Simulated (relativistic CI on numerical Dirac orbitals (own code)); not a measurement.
## Sensitivity of the levels of Cm41+ to α and to the nuclear radius

Method of calculation: Dirac-Coulomb-Breit CI, KLI orbitals optimised for each configuration, derivatives by finite differences, unscaled Slater integrals, QED left out (own radial code, finite nucleus).

Configuration list (outside the closed core [Ar] 3d10 4p6 4d10): 4s2.4f9, 4s.4f10, 4f11, 4f10.5s. Levels of other configurations are missing.

With x = (α/α₀)² − 1 an excitation energy changes as ω = ω₀ + qx; K = 2q/ω₀ is the relative enhancement. Terms are leading LS components, so labels can repeat. The field-shift factor is F = δν/δ⟨r²⟩ for the transition from the lowest level.

Lowest level 4s2.4f9 6H°_15/2.

| Level | ω₀ (cm⁻¹) | q (cm⁻¹) | K | F (GHz/fm²) |
| --- | --- | --- | --- | --- |
| 4s2.4f9 4F°_9/2 | 34912.2 | -728.8 | -0.0417 | 0.774 |
| 4s2.4f9 4G°_11/2 | 44940.6 | 7208 | 0.321 | 1.96 |
| 4s2.4f9 4D°_3/2 | 63189.8 | -2265 | -0.0717 | 1.34 |
| 4s2.4f9 2D°_5/2 | 102078.3 | 13180 | 0.258 | 4.12 |
| 4s2.4f9 6H°_13/2 | 107761.3 | 122800 | 2.28 | 16.4 |
| 4s2.4f9 2F°_7/2 | 110779.7 | 36340 | 0.656 | 6.86 |
| 4s2.4f9 6H°_15/2 | 123178.8 | 104000 | 1.69 | 14.8 |
| 4s2.4f9 6F°_11/2 | 130912.7 | 125700 | 1.92 | 17.3 |
| 4s2.4f9 4F°_7/2 | 138631.9 | 120700 | 1.74 | 16.9 |
| 4s2.4f9 6F°_9/2 | 139539.3 | 126300 | 1.81 | 17.6 |
| 4s2.4f9 4K°_17/2 | 151610.6 | 106300 | 1.4 | 16 |
| 4s2.4f9 4M°_21/2 | 155801.1 | 106200 | 1.36 | 16.3 |
| 4s2.4f9 4D°_1/2 | 156676.6 | 121200 | 1.55 | 17.4 |

At this charge energies of transitions that change n are usually good to better than 1 %, and those within a shell (Δn = 0) to a few per cent.
